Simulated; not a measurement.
Reaction (ligand exchange at a Zn–C bond): `F[CH2][ZnH]` + `BS` → `B[S][ZnH]` + `CF`

Program: an electronic-structure code. Geometries: PBE0-D4/def2-TZVP. ΔE: electronic, gas phase. CCSD(T)/CBS adds triple-zeta CCSD(T) − MP2 to the extrapolated MP2 energy (def2 sets, frozen cores). This one scheme is used for every species. Functionals use def2-TZVPP. B3LYP here is the variant with VWN-RPA as its local correlation; programs differ in this. HSE06 is defined as in plane-wave codes. Scalar relativity is left out up to krypton.

`F[CH2][ZnH]`:

```xyz
6

F    -0.611   -1.514    0.517
C     0.331   -0.615   -0.005
Zn   -0.460    1.190   -0.057
H     0.619   -0.982   -0.996
H     1.222   -0.671    0.630
H    -1.100    2.592   -0.088
```

`BS`:

Z-matrix (Å, degrees):
```
B
S 1 1.765
H 1 1.192 2 115.8
H 1 1.190 2 121.4 3 -180.0
H 2 1.344 1 99.2 3 180.0
```

`B[S][ZnH]`:

Cartesian coordinates in Å:
```
B 0.960 0.655 0.180
S -0.653 1.336 -0.118
Zn -1.424 -0.705 -0.266
H 1.880 1.396 0.352
H 1.154 -0.534 0.214
H -1.917 -2.149 -0.362
```

`CF`:

Z-matrix (Å, degrees):
```
C
F 1 1.376
H 1 1.092 2 109.1
H 1 1.092 2 109.1 3 -120.0
H 1 1.092 2 109.1 3 120.0
```

| level | ΔE (kcal/mol) | difference from CCSD(T)/CBS |
| --- | --- | --- |
| LDA (SPW92) | -29.1 | 3.1 |
| PBE-D4 | -29.2 | 3.0 |
| revPBE-D4 | -29.1 | 3.1 |
| BLYP-D4 | -27.9 | 4.3 |
| r2SCAN-D4 | -31.4 | 0.8 |
| B97M-V | -31.3 | 0.9 |
| PBE0-D4 | -31.4 | 0.8 |
| B3LYP-D4 | -29.8 | 2.4 |
| r2SCANh-D4 | -32.0 | 0.2 |
| r2SCAN0-D4 | -32.8 | -0.6 |
| HSE06-D4 | -31.5 | 0.7 |
| CAM-B3LYP-D4 | -29.5 | 2.7 |
| ωB97X-V | -30.4 | 1.8 |
| ωB97M-V | -30.4 | 1.8 |
| B2PLYP | -30.6 | 1.6 |
| PBE-QIDH | -32.9 | -0.7 |
| PBE | -28.9 | 3.3 |
| revPBE | -28.6 | 3.6 |
| BLYP | -27.1 | 5.1 |
| r2SCAN | -31.3 | 0.9 |
| PBE0 | -31.1 | 1.1 |
| B3LYP | -29.2 | 3.0 |
| r2SCANh | -31.9 | 0.3 |
| HSE06 | -31.1 | 1.1 |
| BHLYP | -31.5 | 0.7 |
| CAM-B3LYP | -29.2 | 3.0 |
| LC-ωPBE | -30.1 | 2.1 |
| MP2/def2-SVP | -33.6 | -1.4 |
| CCSD/def2-SVP | -32.5 | -0.3 |
| CCSD(T)/def2-SVP | -32.4 | -0.2 |
| HF/def2-TZVPP | -34.5 | -2.3 |
| MP2/def2-TZVPP | -32.4 | -0.2 |
| SCS-MP2/def2-TZVPP | -31.7 | 0.5 |
| CCSD/def2-TZVPP | -31.3 | 0.9 |
| CCSD(T)/def2-TZVPP | -31.3 | 0.9 |
| HF/def2-QZVPP | -34.6 | -2.4 |
| MP2/def2-QZVPP | -32.9 | -0.7 |
| SCS-MP2/def2-QZVPP | -32.3 | -0.1 |
| HF/CBS(def2) | -34.6 | -2.4 |
| CCSD/CBS(def2) | -32.2 | 0.0 |
| CCSD(T)/CBS | -32.2 | 0 |

Largest T1 diagnostic among the species: 0.017.

In def2-TZVPP, CCSD(T) changes the Hartree–Fock value by +3.1 kcal/mol (the triples alone add +0.0 kcal/mol) and MP2 by +2.0 kcal/mol. Leaving LDA and LC-ωPBE aside and taking each functional with its dispersion term where it has one, the values spread over 5.0 kcal/mol, from PBE-QIDH to BLYP-D4. From BLYP to BHLYP (50 % exact exchange), in def2-TZVPP and without D4, ΔE moves by −4.4 kcal/mol.

Wall-clock times of runs on species here (5 to 6 atoms): CCSD(T)/def2-SVP single point (2 runs), 0.25 to 0.3 s each; PBE-D4/def2-TZVPP single point (4 runs), 0.66 to 3.1 s each; CAM-B3LYP-D4/def2-TZVPP single point (4 runs), 0.65 to 4.1 s each; r2SCAN-D4/def2-TZVPP single point (4 runs), 1.2 to 4.1 s each; B97M-V/def2-TZVPP single point (4 runs), 1.9 to 8.5 s each; PBE0-D4/def2-TZVP vibrational analysis (4 runs), 7.5 to 59 s each. They ran on 2 threads of AMD EPYC 7R13 or Intel Xeon Platinum 8175M (where recorded). Some hosts were shared, so the times are rough. The program was a development build.
